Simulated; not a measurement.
Reaction (cleavage of the In–B bond): `[NH2][In]([OH])[BH]S` + `CNC` → `C[N](C)[In]([NH2])[OH]` + `BS`

Calculated with an electronic-structure code (gas phase, PBE0-D4/def2-TZVP geometries, no zero-point term in ΔE). CCSD(T)/CBS adds triple-zeta CCSD(T) − MP2 to the extrapolated MP2 energy (def2 sets, frozen cores). This one scheme is used for every species. DFT in def2-TZVPP. HSE06 is defined as in plane-wave codes. Elements past krypton have def2 core potentials. For In outer-core shells are correlated without core-valence functions, which leaves a few kJ/mol of doubt a bond. One conformer a species, not always the lowest.

(1) Is it downhill or uphill in electronic energy at CCSD(T)/CBS, and by how much? (Best estimate.)

(2) What do these levels give: HSE06, LC-ωPBE, HF/def2-SVP, HF/def2-TZVPP, MP2/def2-TZVPP, CCSD(T)/def2-TZVPP? (Best estimate.)

(3) What do rigid-rotor, harmonic-oscillator terms from PBE0-D4/def2-TZVP frequencies (298.15 K, 1 bar) make of the CCSD(T)/CBS value? (Best estimate.)

Largest T1 diagnostic among the species: 0.017.

Answers

(1) The program gave: Uphill: ΔE = +5.3 kJ/mol.

(2) The calculation gave: HSE06 21.7, LC-ωPBE 13.7, HF/def2-SVP 6.2, HF/def2-TZVPP 6.8, MP2/def2-TZVPP 3.1, CCSD(T)/def2-TZVPP 6.2 kJ/mol.

(3) The calculation gave: ΔZPE = -10.3 kJ/mol, ΔH = -3.6 kJ/mol, ΔS = -2 J/(mol·K), ΔG = -2.9 kJ/mol. Modes under 50 cm⁻¹ make the entropy rough.

From BLYP to BHLYP (50 % exact exchange), in def2-TZVPP and without D4, ΔE moves by −4.4 kJ/mol. The D4 term adds −5.1 kJ/mol with B3LYP and −3.0 kJ/mol with PBE0; it sums over pairs of atoms, weighted by their polarisabilities, and B3LYP, whose exchange is more repulsive, gets the larger term.

B3LYP here is the variant with VWN-RPA as its local correlation; programs differ in this.

Wall times of runs on species here (5 to 15 atoms): PBE0-D4/def2-TZVPP single point (4 runs), 0.55 to 4.4 s each on 2 to 4 threads, plus one NVIDIA H100 GPU for one of the runs; PBE0-D4/def2-TZVP vibrational analysis (4 runs), 8 s to 2.5 min each on 2 to 4 threads, plus one NVIDIA H100 GPU for one of the runs. The processor was AMD EPYC 7R13 (where recorded). Some hosts and some GPUs were shared, so the times are rough. The program was a development build.
